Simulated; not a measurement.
Results of a calculation; reference values are marked as such.
Lr48+, 55 electrons, occupied as [Kr] 4d10 4f9. Code: a radial shooting solver on a logarithmic mesh with Libxc functionals. Model: Dirac Kohn-Sham, BLYP, spin-unpolarised, spherical densities, finite nucleus; open shells fill j = l - 1/2 first; Fermi nuclear charge, rms radius 5.95 fm (estimated from 0.836 A^(1/3) + 0.57 fm).

Normalised radial functions P(r) = r R(r) (large component), r in bohr:

| r | 4s1/2 | 4d3/2 | 4f5/2 |
|---|---|---|---|
| 0.0005514 | 0.3100 | 0.0001 | 0.0000 |
| 0.0007903 | 0.3824 | 0.0002 | 0.0000 |
| 0.001133 | 0.4637 | 0.0004 | 0.0000 |
| 0.001624 | 0.5488 | 0.0009 | 0.0000 |
| 0.002327 | 0.6267 | 0.0020 | 0.0000 |
| 0.003336 | 0.6769 | 0.0045 | 0.0000 |
| 0.004781 | 0.6658 | 0.0101 | 0.0001 |
| 0.006853 | 0.5468 | 0.0229 | 0.0003 |
| 0.009822 | 0.2721 | 0.0518 | 0.0010 |
| 0.01408 | -0.1706 | 0.1155 | 0.0033 |
| 0.02018 | -0.6864 | 0.2467 | 0.0109 |
| 0.02869 | -0.9939 | 0.4831 | 0.0341 |
| 0.04113 | -0.7049 | 0.8537 | 0.1017 |
| 0.05895 | 0.3359 | 1.2448 | 0.2749 |
| 0.08449 | 1.3621 | 1.2878 | 0.6459 |
| 0.1211 | 0.9059 | 0.4862 | 1.2550 |
| 0.1736 | -1.1251 | -1.0622 | 1.8928 |
| 0.2488 | -2.3485 | -2.1192 | 2.0458 |
| 0.3566 | -1.4784 | -1.6602 | 1.4210 |
| 0.5111 | -0.3451 | -0.5722 | 0.5367 |
| 0.7326 | -0.0236 | -0.0700 | 0.0845 |

4s1/2: eigenvalue -4024.6 eV, 3 radial nodes at r = 0.0124, 0.0534, 0.144 bohr, <r> = 0.258 bohr, 90 % of the charge inside 0.369 bohr. 4d3/2: eigenvalue -3035.8 eV, 1 radial node at r = 0.137 bohr, <r> = 0.279 bohr, 90 % of the charge inside 0.409 bohr. 4f5/2: eigenvalue -2558.6 eV, 0 radial nodes, <r> = 0.263 bohr, 90 % of the charge inside 0.395 bohr.

Timing: the calculation behind this took 0.12 s on one thread (processor not recorded).
